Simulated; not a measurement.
Species: Fm84+. Configuration: [Ne] 3s2 3p4. Method: Dirac Kohn-Sham, exchange-only PBE, spin-unpolarised, spherical densities, finite nucleus; open shells fill j = l - 1/2 first; Fermi nuclear charge, rms radius 5.89 fm (estimated from 0.836 A^(1/3) + 0.57 fm); computed with a radial shooting solver on a logarithmic mesh with Libxc functionals.

Radial electron density D(r) = 4 pi r^2 rho(r):

```
   r/bohr * D(r) (the largest magnitude, 174, reaches the edge; | marks zero)
0.0008561 |         *
0.0009499 |          *
 0.001063 |           *
 0.001179 |             *
 0.001319 |               *
 0.001463 |                 *
 0.001624 |                   *
 0.001816 |                     *
 0.002015 |                        *
 0.002254 |                          *
 0.002501 |                             *
 0.002775 |                                *
 0.003104 |                                   *
 0.003444 |                                      *
 0.003852 |                                         *
 0.004274 |                                           *
 0.004743 |                                             *
 0.005305 |                                                *
 0.005886 |                                                 *
 0.006584 |                                                  *
 0.007306 |                                                  *
 0.008106 |                                                  *
 0.009067 |                                                 *
  0.01006 |                                                *
  0.01125 |                                              *
  0.01249 |                                             *
  0.01385 |                                           *
   0.0155 |                                          *
   0.0172 |                                          *
  0.01908 |                                          *
  0.02134 |                                            *
  0.02368 |                                               *
  0.02649 |                                                  *
  0.02939 |                                                    *
  0.03261 |                                                      *
  0.03648 |                                                      *
  0.04047 |                                                    *
  0.04527 |                                                *
  0.05023 |                                          *
  0.05574 |                                    *
  0.06234 |                             *
  0.06917 |                        *
  0.07737 |                     *
  0.08585 |                    *
  0.09526 |                    *
   0.1066 |                    *
   0.1182 |                   *
   0.1322 |                 *
   0.1467 |             *
   0.1628 |         *
   0.1821 |     *
   0.2021 |  *
    0.226 | *
   0.2508 |*
   0.2783 *
   0.3113 *
   0.3454 *
   0.3863 *
   0.4286 *
```

D(r) has 3 maxima, at r = 0.00736, 0.0348, 0.103 bohr, and minima at 0.0168, 0.0894 bohr, inside which lie 2.19, 10.84 electrons.

Time and hardware: the calculation behind this took 0.05 s of wall time on one thread (processor not recorded).
